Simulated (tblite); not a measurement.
Computed values, GFN2-xTB/tblite, gas phase, harmonic and unscaled. The method is semi-empirical: single wavenumbers can be off by several per cent or more. One conformer each. Open shells enter through the occupations alone, without spin polarisation, and single modes of such species can be off by tens of per cent. Thermal functions are those of the rigid rotor and harmonic oscillator, without mixing of conformers.

Question: Order these by their heat capacity Cp at 500 K, highest first (J/(mol K)).
A. `C=CC(=C)[C@@H](C)[O]` [radical]
B. `C[C@@H]1C=CC[C@@H]1[O]` [radical]
C. `CO[C]=C1CCC1` [radical]
D. `C=C[C@@H]1C[C]1OC` [radical]

Answer: A (199.7), D (193.0), B (190.7), C (187.4).

```json
{"SMILES": "C=CC(=C)[C@@H](C)[O]", "atoms": "16", "mass (u)": "97.07", "symmetry number": "1", "modes under 300 cm⁻¹": "6", "ZPE (kJ/mol)": "335.1", "S translation (J/(mol K))": "176.7", "S rotation": "121.8", "S vibration": "154.4", "S spin": "5.8", "S": "458.7", "Cp": "199.7"}
{"SMILES": "C=C[C@@H]1C[C]1OC", "atoms": "16", "mass (u)": "97.07", "symmetry number": "1", "modes under 300 cm⁻¹": "6", "ZPE (kJ/mol)": "341.8", "S translation (J/(mol K))": "176.7", "S rotation": "122.0", "S vibration": "160.4", "S spin": "5.8", "S": "464.8", "Cp": "193.0"}
{"SMILES": "C[C@@H]1C=CC[C@@H]1[O]", "atoms": "16", "mass (u)": "97.07", "symmetry number": "1", "modes under 300 cm⁻¹": "4", "ZPE (kJ/mol)": "344.1", "S translation (J/(mol K))": "176.7", "S rotation": "119.8", "S vibration": "122.8", "S spin": "5.8", "S": "425.0", "Cp": "190.7"}
{"SMILES": "CO[C]=C1CCC1", "atoms": "16", "mass (u)": "97.07", "symmetry number": "1", "modes under 300 cm⁻¹": "5", "ZPE (kJ/mol)": "347.0", "S translation (J/(mol K))": "176.7", "S rotation": "121.7", "S vibration": "152.0", "S spin": "5.8", "S": "456.2", "Cp": "187.4"}
```

Entropies and Cp are for 500 K and 1 bar.

Cost: 4 timed runs behind this (GFN2-xTB harmonic vibrations; inputs of 16 atoms) needed 0.34 to 1.1 s of wall time each, on one thread of various Arm Neoverse and Intel Xeon processors. The hosts were shared, so the times are rough.
